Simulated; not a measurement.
Reaction (formal exchange of groups at a C–C bond): `C#CCC` + `[CH2]1[AlH][SiH2]1` → `C[CH]1[AlH][SiH2]1` + `C#CC`

Isolated molecules relaxed with PBE0-D4/def2-TZVP; ΔE leaves out vibrations. CBS: MP2 limit from def2 TZ/QZ plus the TZ coupled-cluster correction, frozen cores. This one scheme is used for every species. DFT in def2-TZVPP.

Is it downhill or uphill in electronic energy at CCSD(T)/CBS, and by how much? (Best estimate.)

The program gave: Uphill: ΔE = +10.6 kJ/mol.

What do these levels give: r2SCAN-D4, ωB97M-V, revPBE, r2SCANh, BHLYP, RPA@PBE/def2-TZVPP? (Best estimate.)

The calculation gave: r2SCAN-D4 8.9, ωB97M-V 10.6, revPBE 7.1, r2SCANh 9.8, BHLYP 13.3, RPA@PBE/def2-TZVPP 11.0 kJ/mol.

Largest T1 diagnostic among the species: 0.013.

Leaving LDA and LC-ωPBE aside and taking each functional with its dispersion term where it has one, the values, not all of them listed here, spread over 6.0 kJ/mol, from PBE-D4 to ωB97X-V. At CCSD(T), def2-SVP lies −3.1 kJ/mol from the extrapolated value and def2-TZVPP +0.2 kJ/mol.

Wall-clock times of runs on species here (7 to 11 atoms): CCSD(T)/def2-SVP single point (4 runs), 0.45 to 4 s each; PBE0-D4/def2-TZVP vibrational analysis (4 runs), 21 s to 3.7 min each. They ran on 2 to 4 threads of Arm Neoverse V1. The hosts were shared with other jobs. The program was a development build.
